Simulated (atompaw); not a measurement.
## Building the PAW (atompaw) potential for La (Z = 57) (PBE, scalar-relativistic).

The input file (atompaw 4.2.0.5):

```
La 57
GGA-PBE scalarrelativistic loggrid 2001 logderivrange -10 5 376
6 6 5 4 0 0
6 0 1
6 1 0
5 2 1
4 3 0
0 0 0
c
c
c
c
v
v
c
c
c
v
v
c
v
v
v
3
3.00 2.85 2.10 2.15
n
n
n
y
0.45
n
bloechl besselshape
4 0 troulliermartins
PWSCFOUT
UPFDX 0.0125d0 UPFXMIN -7.d0 UPFZMESH 57.d0
END
```

Command:

```bash
atompaw < La.input > La.log
```

Output (summary file):

```
Completed calculations for La (AE)

 Exchange-correlation type: GGA, Perdew-Burke-Ernzerhof

 Radial integration grid is logarithmic
 r0 =   1.1779470E-04 h =   6.7142977E-03   n =      2001 rmax =   8.0000000E+01

 Scalar relativistic calculation

 AEatom converged in  36 iterations
   nz     =  57.00
   delta  =       1.846343594090E-14

 All Electron Orbital energies:
  n  l      occupancy      energy
  1  0      2.0000000E+00 -2.8486951E+03
  2  0      2.0000000E+00 -4.5384462E+02
  3  0      2.0000000E+00 -9.7411091E+01
  4  0      2.0000000E+00 -2.0014906E+01
  5  0      2.0000000E+00 -3.2885375E+00
  6  0      1.0000000E+00 -6.1324715E-01
  2  1      6.0000000E+00 -4.0679117E+02
  3  1      6.0000000E+00 -8.2387929E+01
  4  1      6.0000000E+00 -1.5130007E+01
  5  1      6.0000000E+00 -2.0727541E+00
  6  1      0.0000000E+00 -3.9689621E-01
  3  2      1.0000000E+01 -6.0810732E+01
  4  2      1.0000000E+01 -8.0627775E+00
  5  2      1.0000000E+00 -6.2539854E-01
  4  3      0.0000000E+00 -7.4719661E-01

 Total energy
   Total                    :   -16986.13227985324193

 ---
 Completed calculations for La (SC)

 Exchange-correlation type: GGA, Perdew-Burke-Ernzerhof

 Radial integration grid is logarithmic
 r0 =   1.1779470E-04 h =   6.7142977E-03   n =      2001 rmax =   8.0000000E+01

 Scalar relativistic calculation

 SCatom converged in   5 iterations
   nz     =  57.00
   delta  =       4.741874365663E-15

 Valence Electron Orbital energies:
  n  l      occupancy      energy
   5  0      2.0000000E+00 -3.2885375E+00
   6  0      1.0000000E+00 -6.1324715E-01
   5  1      6.0000000E+00 -2.0727541E+00
   6  1      0.0000000E+00 -3.9689621E-01
   4  2      1.0000000E+01 -8.0627775E+00
   5  2      1.0000000E+00 -6.2539854E-01
   4  3      0.0000000E+00 -7.4719661E-01

 Total energy
   Total                    :   -16986.13227984669720
   Valence                  :     -734.58151807085437

 PAW parameters:
       lmax =            3
         rc =    3.0002549468383508
        irc =         1512
   rc_shape =    2.8624997857512158
    rc_vloc =    2.1018600864415675
    rc_core =    2.1590782274953013
   Vloc: Norm-conserving Troullier-Martins with l= 4;e=   0.0000E+00
   Projector type: Bloechl + Gram-Schmidt ortho.
   Bessel compensation charge shape zeroed at   2.8625E+00

 Number of basis functions     8
 No.   n  nodes  l      Energy         Cp coeff         Occ
  1    5    4    0   -0.3288537E+01 -0.9806660E+01  0.2000000E+01
  2    6    5    0   -0.6132472E+00 -0.1244610E+02  0.1000000E+01
  3    5    3    1   -0.2072754E+01 -0.6936895E+01  0.6000000E+01
  4    6    4    1   -0.3968962E+00 -0.8762136E+01  0.0000000E+00
  5    4    1    2   -0.8062778E+01  0.1058132E+02  0.1000000E+02
  6    5    2    2   -0.6253985E+00  0.7823137E+01  0.1000000E+01
  7    4    0    3   -0.7471966E+00  0.4891899E+01  0.0000000E+00
  8  999    1    3    0.4500000E+00  0.9179653E+01  0.0000000E+00

 Eigenvalues of overlap operator (in the basis of projectors):
    1        2.35357742E-02
    2        1.40599043E-01
    3        2.31851425E+00
    4        2.46919560E+00
    5        2.76780346E+00
    6        4.72954758E+00
    7        1.64964609E+01
    8        9.11613976E+01

 Orbital leakage outside PAW augmentation regions
   orb  is_core?  %out_of_sphere
   1 0    T           0.00
   2 0    T           0.00
   3 0    T          -0.00
   4 0    T           0.00
   5 0    F           1.13
   6 0    F          80.39
   2 1    T           0.00
   3 1    T           0.00
   4 1    T           0.00
   5 1    F           4.38
   6 1    F          92.11
   3 2    T           0.00
   4 2    F           0.00
   5 2    F          35.25
   4 3    F           2.11

 Summary of PAW energies
   Total valence energy     :   -734.58151430828843
   Smooth energy            :   -197.37024043558034
   One center               :   -537.21127387270803
   Smooth kinetic           :     87.99156757806657
   Vloc energy              :   -243.10686981211336
   Smooth exch-corr         :    -52.81974647553183
   One-center xc            :   -353.07582885434067
```

Note: ghost state, extra bound levels that the all-electron valence spectrum of the same l lacks: s at -1.23 eV. A true bound ghost makes a file unfit for plane-wave use.

The run took about 12 s on one core of a shared server CPU.
